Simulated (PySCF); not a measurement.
These are PBE-D3(BJ)/def2-TZVP // BP86-D3(BJ)/def2-SVP (PySCF) values and carry that method's errors. Isolated molecules, 0 K electronic values unless said otherwise. One relaxed conformer stands for a flexible species; it need not be the lowest. 

Reference species: [Zn(OH)(N(CH3)2)] (neutral, multiplicity 1).

* **HOMO**: -4.72 eV
* **charge on the central atom (meta-Löwdin)**: 1.14 e
* **coordination number**: 2

Changed species: [Zn(OH)2] (0 of 2 OH replaced by N(CH3)2; the reference has 1 of 2 OH replaced by N(CH3)2).

Give the shifts of the HOMO, charge on the central atom (meta-Löwdin) and coordination number.

the HOMO falls by 2.03 eV, to -6.75 eV; the charge on the central atom (meta-Löwdin) rises by 0.09 e, to 1.23 e; the coordination number stays essentially unchanged.
